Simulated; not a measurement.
The numbers below are computed, except where a source is named.
Species: K1.5+. Configuration: [Ne] 3s2 3p(up 2.75, down 2.75) (fractional occupations, a model configuration). Level of theory: non-relativistic Kohn-Sham, LDA (Slater exchange, Perdew-Wang correlation), spin-polarised, spherical densities, point nucleus (a radial shooting solver on a logarithmic mesh with Libxc functionals).

Normalised radial functions P(r) = r R(r), r in bohr:

```
   r/bohr * 2s, o 2p, + 3p (the largest magnitude, 1.67, reaches the edge; | marks zero, & curves that meet)
 0.002645                             & *
 0.003362                             & *
  0.00424                             &  *
  0.00539                             &   *
 0.006853                             &   *
 0.008711                             &    *
  0.01099                             &      *
  0.01397                             +o      *
  0.01775                             +o       *
  0.02257                             +o         *
  0.02846                             |+o         *
  0.03618                             |+ o         *
    0.046                             | +  o       *
  0.05848                             | +    o    *
  0.07375                             |  +     *o
  0.09375                             |   &        o
   0.1192                           * |    +           o
   0.1515                   *         |      +             o
   0.1911           *                 |      +                o
   0.2429     *                       |      +                  o
   0.3088  *                          |     +                   o
   0.3925    *                        | +                    o
    0.495         *                 + |                 o
   0.6293                *     +      |           o
      0.8                 +    *      |     o
    1.017               +          *  |  o
    1.283               +            *|o
     1.63                 +           &
    2.073                     +       &
    2.635                        +    &
    3.323                           + &
    4.224                            +&
```

2s: eigenvalue -363.86 eV, 1 radial node at r = 0.111 bohr, <r> = 0.391 bohr, 90 % of the charge inside 0.610 bohr. 2p: eigenvalue -294.37 eV, 0 radial nodes, <r> = 0.352 bohr, 90 % of the charge inside 0.582 bohr. 3p: eigenvalue -31.963 eV, 1 radial node at r = 0.452 bohr, <r> = 1.39 bohr, 90 % of the charge inside 2.15 bohr.

Cost: the run behind this took 0.11 s on one thread (processor not recorded).
